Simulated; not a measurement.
Two structures of C3H10Cl2HfN2, singlet, reached by relaxing down either side of one saddle point (PBE0-D4/def2-TZVP). Energies are electronic, without zero-point energy. Basis: def2-TZVPP and def2-QZVPP; cores frozen in the correlated methods. Core potentials replace the inner electrons of the atoms past krypton. Extrapolation: Hartree–Fock as exp(−7.88 √X), correlation as X^−2.97. First:

```
18
angstrom
Hf 0.3070 -1.3445 -0.0361
N 1.3380 -0.4897 -1.5290
C 0.7910 0.1411 -2.7160
N -0.3950 0.1766 1.0635
C -1.1872 -0.2487 2.1976
C -0.2859 1.6076 0.9542
H 0.3175 1.8779 0.0863
Cl 1.7617 -2.6480 1.3054
Cl -1.5769 -2.5071 -0.8956
H 2.3507 -0.4921 -1.5385
H -0.3019 0.1034 -2.6920
H 1.0779 1.1962 -2.7899
H 1.1078 -0.3642 -3.6347
H -1.2495 -1.3445 2.2514
H -2.2180 0.1249 2.1352
H -0.7516 0.0920 3.1462
H -1.2735 2.0777 0.8461
H 0.1879 2.0418 1.8457
```

Second:

Hf1  (0.322, -1.116, 0.209)
N2  (1.532, -0.090, -1.509)
C3  (0.738, 0.564, -2.563)
N4  (-0.832, -0.272, 1.547)
C5  (-1.717, -0.159, 2.663)
C6  (-0.418, 0.866, 0.764)
H7  (2.112, 0.601, -1.043)
Cl8  (2.360, -1.908, 1.183)
Cl9  (-0.927, -2.485, -1.306)
H10  (2.171, -0.765, -1.922)
H11  (0.079, 1.294, -2.096)
H12  (1.371, 1.061, -3.301)
H13  (0.124, -0.186, -3.061)
H14  (-1.902, -1.139, 3.110)
H15  (-2.684, 0.266, 2.363)
H16  (-1.298, 0.496, 3.439)
H17  (-1.230, 1.373, 0.222)
H18  (0.199, 1.601, 1.300)
(Å)

(1) Which bonds change from the first to the second?

(2) Give the saddle point's structure and its height above each. (To be estimated.)

No T1 diagnostic of these runs exceeds 0.015.

## Answers

(1) C₃H₁₀Cl₂HfN₂ ([CH3][NH][Hf]([Cl])([Cl])[N]([CH3])[CH3]) → C₂H₅Cl₂HfN ([CH3][N]1[CH2][Hf]1([Cl])[Cl]) + CH₅N ([CH3][NH2]) (still joined by a long Hf–N bond); bonds formed: Hf1–C6, N2–H7; bonds broken: C6–H7; bonds weakened to dative contacts: Hf1–N2.

(2) By the calculation: 180.1 kJ/mol above the first and 80.0 kJ/mol above the second (CCSD(T) at an estimated basis limit (MP2 extrapolated from triple and quadruple zeta, plus CCSD(T) − MP2 in triple zeta)).
Hf1  (0.381, -1.265, 0.098)
N2  (1.359, 0.002, -1.407)
C3  (0.688, 0.443, -2.620)
N4  (-0.680, -0.238, 1.386)
C5  (-1.604, -0.078, 2.466)
C6  (-0.086, 0.918, 0.743)
H7  (0.859, 0.660, -0.409)
Cl8  (2.173, -2.341, 1.206)
Cl9  (-1.086, -2.699, -1.084)
H10  (2.360, -0.090, -1.523)
H11  (-0.347, 0.710, -2.381)
H12  (1.162, 1.332, -3.046)
H13  (0.651, -0.337, -3.386)
H14  (-1.954, -1.053, 2.811)
H15  (-2.479, 0.510, 2.157)
H16  (-1.139, 0.441, 3.314)
H17  (-0.821, 1.581, 0.266)
H18  (0.563, 1.505, 1.407)
(Å)

Labels in which every atom is bracketed show which atoms are joined, not bond orders.

For scale, one of the runs: CCSD(T)/def2-TZVPP, 435 basis functions, launched by `dft run in.yaml --threads 4 --pin off --events-out ev --progress --plain --max-ram 66560MiB --backend cuda --devices 0, --max-vram 37GiB`. The run took 28 s on 4 CPU threads of an AMD EPYC 7R13 and a share of one NVIDIA H100 (shared host), with 1.1 GiB of host memory at its peak.
